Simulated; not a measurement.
Reactions of `B[C](=C)[SnH3]`.

Isolated molecules relaxed with PBE0-D4/def2-TZVP; ΔE leaves out vibrations. CBS: MP2 limit from def2 TZ/QZ plus the TZ coupled-cluster correction, frozen cores. This one scheme is used for every species. Functionals use def2-TZVPP. def2 core potentials past Kr. For Ge, Sb, Sn outer-core shells are correlated without core-valence functions, which leaves a few kJ/mol of doubt a bond. Scalar relativity is left out up to krypton. One conformer a species, not always the lowest.

```tsv
reaction	PBE-D4 (kJ/mol)	MP2/CBS(def2) (kJ/mol)	CCSD(T)/CBS(def2) (kJ/mol)
`B[C](=C)[SnH3]` + `[SiH3]N[SiH3]` → `BN([SiH3])[SiH3]` + `C=[CH][SnH3]`	-100	-99	-101
`B[C](=C)[SnH3]` + H₂S → `[SH][SnH3]` + `BC=C`	-79	-76	-76
`B[C](=C)[SnH3]` + `[OH][GeH3]` → `BC(=C)[O][GeH3]` + `[SnH4]`	22	55	44
`B[C](=C)[SnH3]` + `O=COCF` → `BC(F)OC=O` + `C=[CH][SnH3]`	40	48	42
`B[C](=C)[SnH3]` + HCl → `[Cl][SnH3]` + `BC=C`	-108	-106	-107
`B[C](=C)[SnH3]` + `C[SiH2]N` → `C[SiH2][NH][SnH3]` + `BC=C`	-19	-23	-25
`B[C](=C)[SnH3]` + `[CH3][SbH][CH3]` → `[BH2][Sb]([CH3])[CH3]` + `C=[CH][SnH3]`	20	21	20
`B[C](=C)[SnH3]` + `NCF` → `FC[NH][SnH3]` + `BC=C`	-8	-8	-11
`B[C](=C)[SnH3]` + `[AlH2][SH]` → `[AlH2][S][SnH3]` + `BC=C`	-86	-89	-87
`B[C](=C)[SnH3]` + `CCNC` → `BN(C)CC` + `C=[CH][SnH3]`	-132	-130	-131
```

Largest T1 diagnostic: 0.015, for `BC(F)OC=O`.

Wall-clock times of runs on species here (2 to 15 atoms): PBE-D4/def2-TZVPP single point (24 runs), 0.2 to 12 s each; PBE0-D4/def2-TZVP vibrational analysis (17 runs), 1.5 s to 17 min each. They ran on 2 to 4 threads of various AMD EPYC, Arm Neoverse and Intel Xeon processors (where recorded). Some hosts were shared, so the times are rough. The program was a development build.
